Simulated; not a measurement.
Frontier orbitals of CH$_{3}$F$_{2}$Y (`[CH3][Y]([F])[F]`).

The species carries charge 0 and has multiplicity 1. Correlated methods include outer-core shells of Y, which these sets cover unevenly. Y: def2 effective core potential. Geometry: relaxed with PBE0-D4/def2-TZVP. Basis def2-TZVPP.

Orbital energies of one run (eV). Highest occupied ones, from the top: -6.54, -9.98, -10.03, -10.05, -10.30, -10.34, -10.53, -10.72, -10.98, -17.81, -27.69, -28.60, -29.77, -31.26. Empty: -2.51, -1.03, -0.50, -0.15, 0.25, 0.31.

Task: Which functional gave them?
A. revPBE
B. HSE06 (plane-wave form)
C. BHLYP
D. LDA (SPW92)

Result: B. HOMO energies: HSE06 -6.54, LDA (SPW92) -5.89, revPBE -5.61, BHLYP -8.11 eV.

Wall times of runs on this molecule (7 atoms): PBE0-D4/def2-TZVPP single point, 1.4 s; PBE0-D4/def2-TZVP vibrational analysis, 35 s. They ran on 4 threads (processor not recorded). The program was a development build.
